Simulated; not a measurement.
## Relaxing a trial structure of C3H3GaMg

The starting geometry of this gas-phase singlet was optimised with GFN2-xTB.

```xyz
8

C     0.2159   -1.9255   -2.4650
C     0.6749   -1.2929   -1.3050
C     0.7585   -1.2588   -0.0307
Ga   -0.4554   -3.1318   -0.5385
Mg    1.8641    0.4690   -0.3191
H    -0.5297   -1.3725   -3.0428
H     0.9910   -2.3393   -3.1161
H     2.6723    1.7067   -1.0173
```

**Question.** Predict what it relaxes into with BLYP-D3(BJ)/def2-SVP.

**Answer.** A bond breaks, giving a structure given below by its coordinates. Contacts that open: C2–Mg5 (2.34 → 3.28 Å).

The energy falls by 0.56 eV over 22 steps:

| step | E − E(last) (eV) |
| --- | --- |
| 1 | 0.563 |
| 3 | 0.339 |
| 6 | 0.149 |
| 8 | 0.056 |
| 10 | 0.023 |
| 13 | 0.004 |
| 15 | 0.001 |
| 17 | 0.000 |
| 20 | 0.000 |
| 22 | 0.000 |

Final geometry (Å):

```xyz
8

C    -0.0750   -2.3537   -2.6879
C     0.6316   -1.3144   -2.0951
C     1.1497   -0.5893   -1.1755
Ga   -0.0086   -2.4414   -0.2178
Mg    2.1473    0.8641   -0.1629
H    -1.0824   -2.1611   -3.0937
H     0.4772   -3.1768   -3.1718
H     2.9517    2.0275    0.7703
```

Frequencies at the end are all real (lowest 57 cm⁻¹). Run with an electronic-structure code, 35 s on 2 threads of Arm Neoverse V1, on a shared host.
